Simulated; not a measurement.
Task: Coulomb parameter of the 5f shell of the plutonium ion Pu+ in the model configuration [Rn] 5f5 6d1 7s1, as a second difference U = [E(n + 1) + E(n - 1) - 2 E(n)] / (1)^2 with all orbitals relaxed. "Bare": the charge of the atom changes with n. "Screened": the 6d shell takes up the change at fixed total charge, which measures U(5f,5f) + U(6d,6d) - 2 U(5f,6d). All-electron calculation, Dirac Kohn-Sham, BLYP, spin-unpolarised, spherical densities, point nucleus; open shells are shared between the two j in proportion to 2j + 1. Program: a radial shooting solver on a logarithmic mesh with Libxc functionals. Estimate both.

Result: U(bare) = 11.251 eV, U(screened by 6d) = 2.339 eV, against the Slater integral F0(5f,5f) = 18.385 eV with frozen orbitals.

Cost: 5 timed runs behind this took 0.32 to 0.66 s of wall time each (median 0.32 s), on one thread (processor not recorded).
